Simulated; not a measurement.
The same path of ClH3OSn + H4Si (11 atoms, charge 0, multiplicity 1) was run 3 times with different band settings. Lost on the way: Sn1–O2, Si7–H11. Made: Sn1–Si7, O2–H11.

Level of theory: RKS PBE-D4/def2-SVP.

Relaxed end points:

```xyz
11
Properties=species:S:1:pos:R:3
Sn -0.317 -0.567 -0.153
O -0.133 -0.846 1.823
H -0.985 -0.684 2.274
H 1.301 -0.529 -0.725
Cl -1.323 1.566 -0.497
H -1.418 -1.701 -0.849
Si 1.376 3.055 1.443
H 2.511 3.661 2.225
H 1.844 2.796 0.036
H 0.219 4.012 1.431
H 0.971 1.758 2.088
```

```xyz
11
Properties=species:S:1:pos:R:3
Sn 0.018 0.470 -0.369
O 0.346 -0.191 2.354
H -0.279 0.284 2.934
H 1.231 -0.752 -0.471
Cl -0.274 1.172 -2.657
H -1.535 -0.150 0.058
Si 0.722 2.592 0.916
H 2.023 2.345 1.639
H 0.892 3.784 0.018
H -0.317 2.918 1.961
H 1.220 0.052 2.714
```

Common settings: optimiser quadratic models (default); start path through a guess of the saddle point; force threshold 0.05 eV/Å; iteration limit 60; end points relaxed.

| run | movable images | climbing image | spring |
| --- | --- | --- | --- |
| 1 | 9 | yes | 5.0 eV/Å² |
| 2 | 9 | yes | 20.0 eV/Å² |
| 3 | 6 | no | 5.0 eV/Å² |

Problem. What does each run give, and how far can it be trusted?

Solution. Run 1: converged after 13 iterations, highest image 1.310 eV above the first end. A vibrational analysis at the climbing image gives one clearly imaginary mode, 1257i cm⁻¹: a first-order saddle point.
Run 2: converged after 20 iterations, highest image 1.310 eV above the first end. Another band between the same ends (9 images) ends at a top of the same energy, where a vibrational analysis finds 1 clearly imaginary mode.
Run 3: converged after 19 iterations, highest image 0.741 eV above the first end. No image climbed, so the highest image needn't sit at the top of the path. A band with more images between the same ends climbed to 1.31 eV, so this one has probably stepped over the top.
The orbitals stay closed-shell, which can raise the energy where a bond breaks towards radicals; this wasn't checked here.

Wall time of the runs: PBE-D4/def2-SVP relaxation (2 runs, 11 atoms), 12 to 15 s each; PBE-D4/def2-SVP vibrational analysis, 41 s; PBE-D4/def2-SVP path search (3 runs, 11 atoms), 1.9 to 3 min each. They ran on 4 threads of Arm Neoverse V2. Launch command: `dft run input.yaml --threads 4 --pin off --max-ram 5120MiB --backend cpu --events-out ev --progress --plain --runs-dir out`. This isn't a like-for-like benchmark. The hosts were shared, and the program was a development build.
